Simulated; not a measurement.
Kinetic energies: the exact non-interacting value of the Kohn-Sham orbitals and orbital-free approximations, as 100 (|E| - |E exact|)/|E exact|, negative where the magnitude is too small. Species: Pa31+ [Kr] 4d10 4f14; Mg [Ne] 3s2; Zr4+ [Kr]; P [Ne] 3s2 3p3. Calculated with a radial shooting solver on a logarithmic mesh with Libxc functionals: non-relativistic Kohn-Sham, LDA (Slater exchange, Perdew-Wang correlation), spin-polarised, spherical densities, point nucleus. Every spin shell is full or empty, so the densities are truly spherical. Functionals are evaluated on that one density, not self-consistently.

| functional | Pa31+ | Mg | Zr4+ | P |
|---|---|---|---|---|
| exact (hartree) | 24567.2 | 198.540 | 3531.35 | 339.244 |
| Thomas-Fermi | -4.48 | -7.95 | -5.67 | -7.39 |
| von Weizsacker | -65.39 | -33.93 | -55.24 | -38.24 |
| TF + vW | +30.13 | +58.12 | +39.10 | +54.38 |
| TF + vW/9 | -0.64 | -0.61 | -0.69 | -0.52 |
| TF + vW/5 | +2.44 | +5.27 | +3.28 | +4.97 |
| APBEK | +0.07 | +0.17 | +0.13 | +0.29 |
| revAPBEK | +0.20 | +0.60 | +0.33 | +0.66 |
| Thakkar | -0.78 | -0.08 | -0.50 | -0.03 |
| Pearson | -0.81 | -2.01 | -1.00 | -1.61 |
| LKT | +15.62 | +33.91 | +20.92 | +31.24 |
| PG1 | +12.21 | +27.67 | +16.50 | +25.34 |
| DePristo-Kress | -0.18 | -0.15 | -0.06 | +0.05 |
| Ernzerhof | -0.41 | +0.14 | -0.37 | +0.12 |

Timing: 4 timed runs behind this took 0.13 to 0.22 s of wall time each, on one thread (processor not recorded).
